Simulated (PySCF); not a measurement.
C₂H₆NO, charge +1, singlet, geometry from GFN2-xTB; MN15/3-21G (PySCF).

A correct input:

The PySCF input:
```python
from pyscf import gto, scf, dft

mol = gto.M(
    atom='''
O     0.41974200    1.33598813    0.18594172
C    -0.05433820    0.28311540    0.03863750
N     1.00959146   -0.91424379   -0.16218644
C    -1.41945678   -0.23474152    0.00307779
H     0.77324402   -1.74122776    0.39821567
H    -2.11338732    0.59558687   -0.12576523
H    -1.57243450   -0.96617115   -0.78766538
H    -1.65640409   -0.71484187    0.95515845
H     1.93981953   -0.56467732    0.10965851
H     1.04685615   -1.18711072   -1.15212253
''',
    basis='3-21g',
    charge=1,
    verbose=4,
)

mf = dft.RKS(mol)
mf.xc = 'mn15'
mf.kernel()
mf.analyze()
```

It converges to -207.88440 Eh.

Edit:
```diff
 mf = dft.RKS(mol)
-mf.xc = 'mn15'
+mf0 = mf
+mf = mf0.density_fit(auxbasis='def2-universal-jkfit')
+mf0.xc = 'mn15'
 mf.kernel()
```

Problem. What happens when this is run?

Solution. xc was set on the first object after density_fit() had made a second one. The run ends without an error, but with the wrong result: -206.67416 Eh against -207.88440 Eh for the correct input (759.4 kcal/mol). Signs: functional in use LDA,VWN in place of mn15.

Edit:
```diff
-H     1.93981953   -0.56467732    0.10965851
+H     1.42819409   -0.75693888   -0.03985621
```

Problem. What does the program do after this edit?

Solution. Atom 9 was placed far too close to atom 3. The run ends without an error, but with the wrong result: -206.72783 Eh against -207.88440 Eh for the correct input (725.8 kcal/mol). Signs: nuclear repulsion 133.21 Eh in place of 128.03 Eh.

Edit:
```diff
-H     1.93981953   -0.56467732    0.10965851
```

Problem. What does the program do after this edit?

Solution. The line of atom 9 (H) was lost. The program stops before any SCF cycle: `RuntimeError: Electron number 31 and spin 0 are not consistent`.
